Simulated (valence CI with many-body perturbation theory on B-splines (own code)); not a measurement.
## E1 line list for Lv¹⁰¹⁺

Computed by valence CI with perturbative core correlation (CI+MBPT): five valence electrons over a frozen Dirac-Fock core [Ne], a basis of 9 s, 9 p, 8 d, 6 f, 3 g, 1 h functions for each j, with the one-electron correlation potential Σ1 (screened to all orders), the two-electron term Σ2, the three-electron term Σ3, Breit, model QED; selected single and double excitations, second order for the rest (own B-spline code, finite nucleus).

The last digits are not significant, and no measured levels were compared; by estimate large intervals hold to a few tenths of a per cent, small ones and those within an open d or f shell to about a per cent. Among the levels kept, up to 630 cm⁻¹ of a level comes from second order outside the variational space, and about a tenth of that is noise between levels of different J, which matters for small intervals. The start configuration was taken from a lighter ion of the sequence.

Lines 201 to 223 of 223 in falling wavelength, among levels below 42994 × 10³ cm⁻¹, chosen from the strongest by gf and those to the six lowest levels. Wavelengths and rates use the calculated energies. Electric multipoles are in the length gauge, E1 and E2 with the static RPA response of the core. Weak lines are less certain than strong ones. Lines between different terms over intervals too small for the method are left out, as are lines whose strength nearly cancels. The highest levels of a list are the least certain.

Levels are named by their leading jj configuration (3d3/2^4 stands for four electrons in 3d with j = 3/2), which in mixed levels can hold well under half, so a name can repeat and another be missing. Letters in brackets count levels of one name in rising energy.

| λ vac (Å) | Upper | Lower | A (s⁻¹) | S (a.u.) |
| --- | --- | --- | --- | --- |
| 2.983 | (3s^2 3p1/2 3p3/2 3d3/2) J=1/2 [b] | (3s^2 3p1/2^2 3p3/2) J=3/2 | 4.25e+14 | 1.11e-02 |
| 2.980 | (3s^2 3p1/2 3d3/2^2) J=1/2 | (3s^2 3p1/2^2 3d3/2) J=3/2 | 3.95e+14 | 1.03e-02 |
| 2.979 | (3s^2 3p1/2 3p3/2 3d3/2) J=3/2 [b] | (3s^2 3p1/2^2 3p3/2) J=3/2 | 6.31e+14 | 3.29e-02 |
| 2.976 | (3s^2 3p1/2 3d3/2 3d5/2) J=3/2 [b] | (3s^2 3p1/2^2 3d5/2) J=5/2 | 4.88e+14 | 2.54e-02 |
| 2.971 | (3s^2 3p1/2 3d3/2^2) J=3/2 | (3s^2 3p1/2^2 3d3/2) J=3/2 | 6.34e+14 | 3.28e-02 |
| 2.669 | (3s 3p1/2^2 3p3/2 3d5/2) J=5/2 [a] | (3s^2 3p1/2^2 3d3/2) J=3/2 | 1.02e+07 | 5.73e-10 |
| 2.656 | (3s 3p1/2^2 3p3/2 3d5/2) J=3/2 [a] | (3s^2 3p1/2^2 3d3/2) J=3/2 | 7.57e+11 | 2.80e-05 |
| 2.636 | (3s 3p1/2^2 3p3/2 3d5/2) J=5/2 [b] | (3s^2 3p1/2^2 3d3/2) J=3/2 | 2.68e+08 | 1.46e-08 |
| 2.634 | (3s 3p1/2^2 3p3/2 3d5/2) J=1/2 | (3s^2 3p1/2^2 3d3/2) J=3/2 | 1.79e+11 | 3.22e-06 |
| 2.632 | (3s 3p1/2^2 3p3/2 3d5/2) J=3/2 [b] | (3s^2 3p1/2^2 3d3/2) J=3/2 | 4.29e+10 | 1.54e-06 |
| 2.631 | (3s^2 3p1/2 3p3/2 3d5/2) J=3/2 [a] | (3s^2 3p1/2^2 3p3/2) J=3/2 | 3.72e+11 | 1.34e-05 |
| 2.628 | (3s^2 3p1/2 3p3/2 3d5/2) J=5/2 [a] | (3s^2 3p1/2^2 3p3/2) J=3/2 | 7.92e+10 | 4.26e-06 |
| 2.626 | (3s^2 3p1/2 3d3/2 3d5/2) J=5/2 [a] | (3s^2 3p1/2^2 3d3/2) J=3/2 | 1.75e+09 | 9.40e-08 |
| 2.622 | (3s^2 3p1/2 3d3/2 3d5/2) J=3/2 [a] | (3s^2 3p1/2^2 3d3/2) J=3/2 | 1.74e+11 | 6.20e-06 |
| 2.618 | (3s^2 3p1/2 3d3/2 3d5/2) J=1/2 | (3s^2 3p1/2^2 3d3/2) J=3/2 | 7.36e+09 | 1.30e-07 |
| 2.614 | (3s^2 3p1/2 3p3/2 3d5/2) J=5/2 [b] | (3s^2 3p1/2^2 3p3/2) J=3/2 | 2.74e+10 | 1.45e-06 |
| 2.600 | (3s^2 3p1/2 3p3/2 3d5/2) J=3/2 [b] | (3s^2 3p1/2^2 3p3/2) J=3/2 | 2.62e+11 | 9.11e-06 |
| 2.599 | (3s^2 3p1/2 3p3/2 3d5/2) J=1/2 | (3s^2 3p1/2^2 3p3/2) J=3/2 | 6.56e+11 | 1.14e-05 |
| 2.577 | (3s^2 3p1/2 3d3/2 3d5/2) J=5/2 [b] | (3s^2 3p1/2^2 3d3/2) J=3/2 | 2.51e+10 | 1.27e-06 |
| 2.572 | (3s 3p1/2^2 3d3/2^2) J=3/2 | (3s^2 3p1/2^2 3p3/2) J=3/2 | 8.63e+07 | 2.90e-09 |
| 2.568 | (3s^2 3p1/2 3d3/2 3d5/2) J=3/2 [b] | (3s^2 3p1/2^2 3d3/2) J=3/2 | 8.77e+10 | 2.93e-06 |
| 2.562 | (3s 3p1/2^2 3d3/2^2) J=5/2 | (3s^2 3p1/2^2 3p3/2) J=3/2 | 2.55e+11 | 1.27e-05 |
| 2.540 | (3s 3p1/2^2 3d3/2^2) J=1/2 | (3s^2 3p1/2^2 3p3/2) J=3/2 | 1.70e+09 | 2.75e-08 |

Timing: the calculation behind this took 2.7 min (wall time) on one thread of Arm Neoverse V1. The host was shared with other jobs.
